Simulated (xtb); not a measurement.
Al$_{2}$Br$_{4}$Cl$_{2}$, singlet, at a GFN2-xTB geometry (such geometries of metal compounds can be far from the true shape); GFN2-xTB (xtb).

Here is a job for xtb.
```
$ xtb mol.xyz --gfn 2 --hess --json

# file mol.xyz
8

Al     1.57595536     0.00517341     0.00804786
Al    -1.57595536    -0.00517341    -0.00804786
Cl    -0.00501825     1.56010127    -0.02019171
Br     2.60933037    -0.00076430     2.00133907
Br     2.62957257     0.01796212    -1.97458581
Cl     0.00501825    -1.56010127     0.02019171
Br    -2.62979808     0.05214538     1.97367844
Br    -2.60910486    -0.06934319    -2.00043169
```

Problem. What does xtb print? Leave out banner, timings and long lists.

Solution. 
```
   ID    Z sym.   atoms
    1   13 Al     1, 2
    2   17 Cl     3, 6
    3   35 Br     4, 5, 7, 8

           -------------------------------------------------
          |                Calculation Setup                |
           -------------------------------------------------

molecular fragmentation (1/2 indicates fragments):
11111112
# atoms in fragment 1/2:     7     1
 fragment masses (1/2) :      364.58       79.90
CMA distance (Bohr)    :   7.576
constraining FC (au)   :  0.0500

           -------------------------------------------------
          |                 G F N 2 - x T B                 |
           -------------------------------------------------

          ...................................................
          :                      SETUP                      :
          :.................................................:
          :  # basis functions                  80          :
          :  # atomic orbitals                  72          :
          :  # shells                           24          :
          :  # electrons                        48          :
          :  max. iterations                   250          :
          :  Hamiltonian                  GFN2-xTB          :
          :  restarted?                      false          :
          :  GBSA solvation                  false          :
          :  PC potential                    false          :
          :  electronic temp.          300.0000000     K    :
          :  accuracy                    1.0000000          :
          :  -> integral cutoff          0.2500000E+02      :
          :  -> integral neglect         0.1000000E-07      :
          :  -> SCF convergence          0.1000000E-05 Eh   :
          :  -> wf. convergence          0.1000000E-03 e    :
          :  Broyden damping             0.4000000          :
          :  net charge                          0          :
          :  unpaired electrons                  0          :
          ...................................................

 iter      E             dE          RMSdq      gap      omega  full diag
   1    -27.9081835 -0.279082E+02  0.126E+01    6.66       0.0  T
   2    -28.0501184 -0.141935E+00  0.125E+01    6.07       1.0  T
   3    -28.0720019 -0.218835E-01  0.837E+00    6.51       1.0  T
   4    -28.0673627  0.463917E-02  0.607E+00    6.10       1.0  T
   5    -28.0847962 -0.174335E-01  0.130E+00    6.53       1.0  T
   6    -28.0866308 -0.183455E-02  0.134E+00    6.31       1.0  T
   7    -28.0836634  0.296740E-02  0.148E+00    6.58       1.0  T
   8    -28.0882558 -0.459239E-02  0.201E-01    6.41       1.0  T
   9    -28.0882694 -0.136133E-04  0.140E-01    6.40       1.0  T
  10    -28.0882825 -0.130933E-04  0.104E-01    6.40       1.0  T
  11    -28.0883081 -0.255851E-04  0.419E-02    6.41       1.0  T
  12    -28.0883041  0.401718E-05  0.449E-02    6.42       1.0  T
  13    -28.0883071 -0.308432E-05  0.321E-02    6.41       1.1  T
  14    -28.0883095 -0.236450E-05  0.240E-03    6.41      14.7  T
  15    -28.0883095  0.391127E-07  0.498E-03    6.41       7.1  T
  16    -28.0883095 -0.409699E-07  0.194E-03    6.41      18.2  T
  17    -28.0883095 -0.867467E-08  0.219E-04    6.41     161.1  T
  18    -28.0883095  0.266667E-10  0.304E-04    6.41     116.2  T

   *** convergence criteria satisfied after 18 iterations ***

         :::::::::::::::::::::::::::::::::::::::::::::::::::::
         ::                     SUMMARY                     ::
         :::::::::::::::::::::::::::::::::::::::::::::::::::::
         :: total energy             -28.026035067622 Eh    ::
         :: gradient norm              0.000435374574 Eh/a0 ::
         :: HOMO-LUMO gap              6.409917195913 eV    ::
         ::.................................................::
         :: SCC energy               -28.088277883977 Eh    ::
         :: -> isotropic ES            0.094494060463 Eh    ::
         :: -> anisotropic ES          0.008521091194 Eh    ::
         :: -> anisotropic XC         -0.018966033080 Eh    ::
         :: -> dispersion             -0.014944472147 Eh    ::
         :: repulsion energy           0.062242816355 Eh    ::
         :: add. restraining           0.000000000000 Eh    ::
         :: total charge               0.000000000000 e     ::
         :::::::::::::::::::::::::::::::::::::::::::::::::::::

           -------------------------------------------------
          |                Numerical Hessian                |
           -------------------------------------------------
step length          :   0.00500
SCC accuracy         :   0.30000
Hessian scale factor :   1.00000
frozen atoms in %    :   0.00000    0
RMS gradient         :   0.00044
estimated CPU  time      0.04 min

writing file <hessian>.

 projected vibrational frequencies (cm⁻¹)
eigval :       -0.00    -0.00    -0.00    -0.00     0.00     0.00
eigval :       16.17    33.07    48.12    75.06    75.64    92.96
eigval :       96.88   117.04   134.33   135.31   230.11   251.39
eigval :      269.43   324.46   403.46   435.81   543.99   555.64
           -------------------------------------------------
          |                Property Printout                |
           -------------------------------------------------

    * Orbital Energies and Occupations

         #    Occupation            Energy/Eh            Energy/eV
      -------------------------------------------------------------
         1        2.0000           -1.1278190             -30.6895
       ...           ...                  ...                  ...
        12        2.0000           -0.5050364             -13.7427
        13        2.0000           -0.5014705             -13.6457
        14        2.0000           -0.4871604             -13.2563
        15        2.0000           -0.4674937             -12.7212
        16        2.0000           -0.4674299             -12.7194
        17        2.0000           -0.4666983             -12.6995
[...]
                xx          xy          yy          xz          yz          zz
 q only:       -5.649      -0.051      10.201      -0.005      -0.191      -4.552
  q+dip:      -11.396      -0.122      26.523       0.021      -0.539     -15.127
   full:       -7.260      -0.110      27.240       0.067      -0.611     -19.980

           -------------------------------------------------
          |               Frequency Printout                |
           -------------------------------------------------
 projected vibrational frequencies (cm⁻¹)
eigval :       -0.00    -0.00    -0.00    -0.00     0.00     0.00
eigval :       16.17    33.07    48.12    75.06    75.64    92.96
eigval :       96.88   117.04   134.33   135.31   230.11   251.39
eigval :      269.43   324.46   403.46   435.81   543.99   555.64
 reduced masses (amu)
   1: 71.40   2: 72.69   3: 70.22   4: 70.15   5: 70.04   6: 71.15   7: 71.96   8: 79.90
   9: 79.28  10: 72.30  11: 64.02  12: 41.04  13: 45.94  14: 34.46  15: 47.78  16: 61.20
  17: 33.90  18: 54.67  19: 45.56  20: 30.05  21: 36.93  22: 36.19  23: 36.53  24: 36.09
 IR intensities (km·mol⁻¹)
   1:  0.00   2:  0.00   3:  0.00   4:  0.00   5:  0.00   6:  0.00   7:  1.12   8:  0.00
   9:  0.00  10:  0.01  11: 38.99  12:  0.43  13: 21.91  14:  0.05  15:  7.76  16:  0.00
  17:  0.05  18: 13.34  19:  0.00  20:131.20  21:302.88  22:  0.00  23:  0.07  24: 80.22
 Raman intensities (Ä⁴*amu⁻¹)
   1:  0.00   2:  0.00   3:  0.00   4:  0.00   5:  0.00   6:  0.00   7:  0.00   8:  0.00
   9:  0.00  10:  0.00  11:  0.00  12:  0.00  13:  0.00  14:  0.00  15:  0.00  16:  0.00
  17:  0.00  18:  0.00  19:  0.00  20:  0.00  21:  0.00  22:  0.00  23:  0.00  24:  0.00
 output can be read by thermo (or use thermo option).
 writing <g98.out> molden fake output.
 recommended (thermochemical) frequency scaling factor: 1.0
           -------------------------------------------------
          |             Thermodynamic Functions             |
           -------------------------------------------------

d2  symmetry found (for desy threshold:  0.10E+00) used in thermo

          ...................................................
          :                      SETUP                      :
          :.................................................:
          :  # frequencies                          18      :
          :  # imaginary freq.                       0      :
          :  linear?                             false      :
          :  only rotor calc.                    false      :
          :  symmetry                               d2      :
          :  rotational number                       4      :
          :  scaling factor                  1.0000000      :
          :  rotor cutoff                   50.0000000 cm⁻¹ :
          :  imag. cutoff                  -20.0000000 cm⁻¹ :
          :.................................................:

    mode    ω/cm⁻¹     T·S(HO)/kcal·mol⁻¹    T·S(FR)/kcal·mol⁻¹   T·S(vib)
   ------------------------------------------------------------------------
       1     16.17    -2.10383 (  1.08%)    -1.39083 ( 98.92%)    -1.39855
       2     33.07    -1.68043 ( 16.06%)    -1.17896 ( 83.94%)    -1.25950
       3     48.12    -1.45894 ( 46.17%)    -1.06788 ( 53.83%)    -1.24843
       4     75.06    -1.19741 ( 83.55%)    -0.93618 ( 16.45%)    -1.15443
       5     75.64    -1.19291 ( 83.97%)    -0.93391 ( 16.03%)    -1.15138
       6     92.96    -1.07235 ( 92.28%)    -0.87280 (  7.72%)    -1.05694
       7     96.88    -1.04831 ( 93.38%)    -0.86057 (  6.62%)    -1.03587
       8    117.04    -0.93875 ( 96.78%)    -0.80457 (  3.22%)    -0.93443
       9    134.33    -0.85958 ( 98.12%)    -0.76376 (  1.88%)    -0.85778
      10    135.31    -0.85544 ( 98.17%)    -0.76161 (  1.83%)    -0.85372
      11    230.11    -0.55996 ( 99.78%)    -0.60432 (  0.22%)    -0.56006
      12    251.39    -0.51305 ( 99.84%)    -0.57811 (  0.16%)    -0.51315
      13    269.43    -0.47699 ( 99.88%)    -0.55758 (  0.12%)    -0.47709
   ------------------------------------------------------------------------

   temp. (K)  partition function   enthalpy   heat capacity  entropy
                                   cal/mol     cal/K/mol   cal/K/mol   J/K/mol
 298.15  VIB  0.200E+07             6605.591     28.739     46.098
         ROT  0.217E+07              888.752      2.981     31.974
         INT  0.433E+13             7494.344     31.720     78.072
         TR   0.907E+28             1481.254      4.968     44.145
         TOT                        8975.5976    36.6878   122.2165   511.3539

       T/K    H(0)-H(T)+PV         H(T)/Eh          T*S/Eh         G(T)/Eh
   ------------------------------------------------------------------------
    298.15    0.143035E-01    0.230491E-01    0.580690E-01   -0.350199E-01
   ------------------------------------------------------------------------

         :::::::::::::::::::::::::::::::::::::::::::::::::::::
         ::                  THERMODYNAMIC                  ::
         :::::::::::::::::::::::::::::::::::::::::::::::::::::
         :: total free energy         -28.061054968977 Eh   ::
         ::.................................................::
         :: total energy              -28.026035067763 Eh   ::
         :: zero point energy           0.008745586902 Eh   ::
         :: G(RRHO) w/o ZPVE           -0.043765488116 Eh   ::
         :: G(RRHO) contrib.           -0.035019901214 Eh   ::
         :::::::::::::::::::::::::::::::::::::::::::::::::::::

           -------------------------------------------------
          | TOTAL ENERGY              -28.026035067763 Eh   |
          | TOTAL ENTHALPY            -28.002985955684 Eh   |
          | TOTAL FREE ENERGY         -28.061054968977 Eh   |
          | GRADIENT NORM               0.000435350786 Eh/α |
          | HOMO-LUMO GAP               6.409891647302 eV   |
           -------------------------------------------------

normal termination of xtb
```
